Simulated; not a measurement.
BaCl2, triplet, geometry from GFN2-xTB (such geometries of metal compounds can be far from the true shape) (a higher spin typed on purpose: for a closed-shell molecule this is an excited state) (core potentials on Ba). Base run: R2SCAN/def2-SV(P).

The input:
Input:
```yaml
crystal:
  periodic: [false, false, false]
  atoms:
    - {symbol: Ba, position_ang: [0.44788765, 0.54476620, 0.61738623]}
    - {symbol: Cl, position_ang: [0.18854736, -0.67339810, -1.88635475]}
    - {symbol: Cl, position_ang: [-1.66394199, -1.12112585, -0.14738811]}
basis:
  gaussian:
    orbitals: def2-SV_P_.json
hamiltonian:
  xc: r2scan
magnetization: {spin_polarized: true, initial_magnetization: 2}
```
The basis file holds def2-SV(P) in the JSON format of the Basis Set Exchange.

Variants of this job, named by their change:

| change | ΔE vs base (eV) | <S^2> |
|---|---|---|
| base | 0.00 | 2.003 |
| charge = 1; multiplicity = 4 | 10.39 | 3.755 |
| charge = 1; multiplicity = 2 | 4.82 | 0.754 |
| charge = 1; multiplicity = 4; reference = restricted open-shell | ___ | 3.750 |
| charge = 0; multiplicity = 7; reference = restricted open-shell | 16.33 | 12.000 |
| charge = 0; multiplicity = 5; reference = restricted open-shell | 6.74 | 6.000 |
| charge = 0; multiplicity = 5 | 6.68 | 6.005 |
| reference = restricted open-shell | 0.04 | 2.000 |
| charge = 2; multiplicity = 3 | ___ | ___ |
| charge = 0; multiplicity = 7 | 16.22 | 12.007 |
| charge = 0; multiplicity = 1 | -1.55 | 0.000 |
| charge = -1; multiplicity = 2 | ___ | ___ |

Q: Complete the blanks.

A: 
- charge = 1; multiplicity = 4; reference = restricted open-shell, ΔE vs base (eV): 10.45
- charge = 2; multiplicity = 3, ΔE vs base (eV): 19.50
- charge = 2; multiplicity = 3, <S^2>: 2.006
- charge = -1; multiplicity = 2, ΔE vs base (eV): -2.70
- charge = -1; multiplicity = 2, <S^2>: 0.752

All states are at the same geometry, so the differences are vertical. Another spin state of an ion may lie lower. Anions depend strongly on diffuse functions, and one that lies above the neutral species isn't bound at this level. A row whose <S^2> is well above S(S+1) is a mixture of spin states.
